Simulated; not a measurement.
All-electron atom: the nobelium ion No+ in [Rn] 5f14 7s1 (the NIST ground configuration).

All-electron calculation, Dirac Kohn-Sham, exchange-only PBE, spin-unpolarised, spherical densities, finite nucleus; Fermi nuclear charge, rms radius 5.9 fm (estimated from 0.836 A^(1/3) + 0.57 fm). Program: a radial shooting solver on a logarithmic mesh with Libxc functionals.

Energy parts (eV):
| part | energy |
|---|---|
| total | -1000098.37 |
| kinetic | 1306405.61 |
| electron-nucleus | -2657806.15 |
| Hartree | 366990.81 |
| exchange | -15688.63 |

Orbitals (lengths in bohr, moments of r in powers of bohr; <r^-3> diverges for s and p1/2):
\begin{tabular}{lrrrr}
orbital & occ. & eigenvalue (eV) & <r^-3> & <1/r> \\ \hline
1s1/2 & 2 & -149475.1 & - & 149.4 \\
2s1/2 & 2 & -29081.74 & - & 38.79 \\
2p1/2 & 2 & -28195.98 & - & 38.91 \\
2p3/2 & 4 & -21709.75 & 51770 & 25.71 \\
3s1/2 & 2 & -7573.999 & - & 13.91 \\
3p1/2 & 2 & -7156.623 & - & 13.85 \\
3p3/2 & 4 & -5622.361 & 13450 & 10.34 \\
3d3/2 & 4 & -4966.369 & 2419 & 10.24 \\
3d5/2 & 6 & -4676.302 & 1739 & 9.622 \\
4s1/2 & 2 & -2040.624 & - & 5.964 \\
4p1/2 & 2 & -1844.111 & - & 5.863 \\
4p3/2 & 4 & -1423.931 & 3756 & 4.662 \\
4d3/2 & 4 & -1114.436 & 648.4 & 4.491 \\
4d5/2 & 6 & -1040.739 & 451.6 & 4.271 \\
4f5/2 & 6 & -632.8427 & 118.3 & 4.038 \\
4f7/2 & 8 & -612.1275 & 109.0 & 3.956 \\
5s1/2 & 2 & -474.9799 & - & 2.718 \\
5p1/2 & 2 & -392.5159 & - & 2.608 \\
5p3/2 & 4 & -281.8204 & 981.7 & 2.143 \\
5d3/2 & 4 & -161.3149 & 146.2 & 1.924 \\
5d5/2 & 6 & -145.0797 & 99.56 & 1.833 \\
6s1/2 & 2 & -69.0844 & - & 1.119 \\
6p1/2 & 2 & -44.4648 & - & 0.9906 \\
6p3/2 & 4 & -28.0235 & 130.7 & 0.7805 \\
5f5/2 & 6 & -12.7651 & 14.11 & 1.301 \\
5f7/2 & 8 & -10.4348 & 12.41 & 1.253 \\
7s1/2 & 1 & -9.2775 & - & 0.3583 \\
\end{tabular}

The highest occupied level is 7s1/2 at -9.277 eV. The electron density at the nucleus is 1.449e+07 e/bohr^3. Summed over all electrons, <r^2> = 66.18 bohr^2, which gives a Langevin (diamagnetic) susceptibility term of -52.4 x 10^-6 cm^3/mol.

The run behind this took 0.22 s (wall time) on one thread (processor not recorded).
